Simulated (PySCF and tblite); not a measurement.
Electronic barriers of bond rotations, on GFN2-xTB stationary points: by GFN2-xTB itself (tblite) and by PBE0/pcSseg-1 + D3(BJ) single points (PySCF). Paths on which the two differ by 5 kcal/mol or more were left out, since the structures then suit only one of them.

| molecule | motion | GFN2-xTB (kcal/mol) | DFT (kcal/mol) |
| --- | --- | --- | --- |
| [N:1]#[C:2][c:3]1[cH:4][cH:5][c:6]([CH:7]=[O:8])[cH:9][cH:10]1 | rotation about the C6–C7 bond (torsion C5–C6–C7–O8 from 0° to 180°, rising) | 5.1 | 9.2 |
| [CH3:1][O:2]/[CH:3]=[CH:4]\[CH:5]=[CH:6]\[Cl:7] | rotation about the C3–O2 bond (torsion C4–C3–O2–C1 from -180° to 0°, rising) | 5.9 | 4.5 |
| [N:1]#[C:2][c:3]1[o:4][cH:5][n:6][c:7]1[CH:8]=[O:9] | rotation about the C7–C8 bond (torsion C3–C7–C8–O9 from 0° to 180°, rising) | 6.0 | 8.6 |
| [F:1][c:2]1[cH:3][cH:4][c:5]([CH:6]=[S:7])[cH:8][cH:9]1 | rotation about the C5–C6 bond (torsion C4–C5–C6–S7 from -180° to 0°, rising) | 7.5 | 9.9 |
| [CH2:1]=[CH:2][N:3]([CH3:4])[CH:5]=[O:6] | rotation about the C2–N3 bond (torsion C1–C2–N3–C4 from 0° to 164°, rising) | 7.5 | ? |
| [O:1]=[CH:2]/[C:3](=[CH:4]\[Br:5])[C:6](=[O:7])[OH:8] | rotation about the C6–O8 bond (torsion C3–C6–O8–H from 180° to 355°, rising) | 13.5 | 12.7 |

**Question.** Fit a straight line to the complete rows and predict the DFT barrier of C=CN(C)C=O.

**Answer.** DFT = 4.16 + 0.6348·GFN2 (5 points, rms 1.8 kcal/mol, correlation 0.732). At 7.5 this gives 8.9 kcal/mol; the calculation itself gave 8.6 kcal/mol, so the fit is off by 0.3. The points scatter widely, so the line says little.

For scale, the study of C=CN(C)C=O took 48 s on 1 thread of Intel Xeon Platinum 8488C, shared host (rough), peak memory 0.68 GiB, launched as `OMP_NUM_THREADS=1 python ens_run.py task.json out`.
